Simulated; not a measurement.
Reactions of CH₅ClSeSn, SMILES `C[Se][SnH2][Cl]`.

Program: an electronic-structure code. Geometries: PBE0-D4/def2-TZVP. ΔE: electronic, gas phase. CCSD(T)/CBS adds triple-zeta CCSD(T) − MP2 to the extrapolated MP2 energy (def2 sets, frozen cores). This one scheme is used for every species. Elements past krypton have def2 core potentials. For Br, Ge, Se, Sn outer-core shells are correlated without core-valence functions, which leaves a few kJ/mol of doubt a bond. Scalar relativity is left out up to krypton. One conformer a species, not always the lowest.

```tsv
reaction	CCSD/CBS(def2) (eV)
`C[Se][SnH2][Cl]` + H₂ → `C[SeH]` + `[Cl][SnH3]`	0.67
`C[Se][SnH2][Cl]` + PH₃ → `C[Se]P` + `[Cl][SnH3]`	0.70
`C[Se][SnH2][Cl]` + `CC[SeH]` → `CC[Se]C` + `[Cl][SnH2][SeH]`	-0.04
`C[Se][SnH2][Cl]` + `OC([SiH3])S` → `CSC(O)[SiH3]` + `[Cl][SnH2][SeH]`	-0.06
`C[Se][SnH2][Cl]` + HBr → `[Cl][SnH2][Br]` + `C[SeH]`	-0.23
`C[Se][SnH2][Cl]` + `[F][GeH3]` → `C[Se][GeH2][F]` + `[Cl][SnH3]`	0.21
`C[Se][SnH2][Cl]` + `F[SiH2]Cl` → `C[Se][SiH](F)Cl` + `[Cl][SnH3]`	0.24
`C[Se][SnH2][Cl]` + H₂O → `[OH][SnH2][Cl]` + `C[SeH]`	0.65
```

Problem. Give the CCSD(T)/CBS values in the same order. (Best estimate.)

Solution. Computed: 0.73, 0.70, -0.04, -0.06, -0.20, 0.22, 0.23, 0.66 eV.

Largest T1 diagnostic: 0.013, for PH₃.

Wall times of runs on species here (2 to 13 atoms): PBE0-D4/def2-TZVP relaxation (19 runs), 0.15 to 99 s each; PBE0-D4/def2-TZVP vibrational analysis (18 runs), 0.15 s to 5.1 min each. They ran on 2 to 4 threads of various AMD EPYC, Arm Neoverse and Intel Xeon processors (where recorded). Some hosts were shared, so the times are rough. The program was a development build.
